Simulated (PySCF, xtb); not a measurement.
CF₃O₂S, SMILES O=[S](=O)C(F)(F)F (connectivity only; charge and spin as stated), charge -1, multiplicity 1.

Harmonic wavenumbers (cm⁻¹) from GFN2-xTB run with xtb at its own minimum, in rising order: 24, 104, 110, 197, 276, 412, 454, 465, 514, 607, 985, 1016, 1064, 1104, 1144.

Task: What does PBE0-D3(BJ)/def2-SVPD in PySCF give at its own minimum? (An estimate is asked for; the answer gives what the named calculation found.)

Result: 53, 173, 195, 260, 339, 448, 496, 541, 589, 735, 1031, 1103, 1143, 1158, 1196. Paired by order, the mean absolute difference is 66 cm⁻¹ and the zero-point energies are 12.1 and 13.5 kcal/mol.
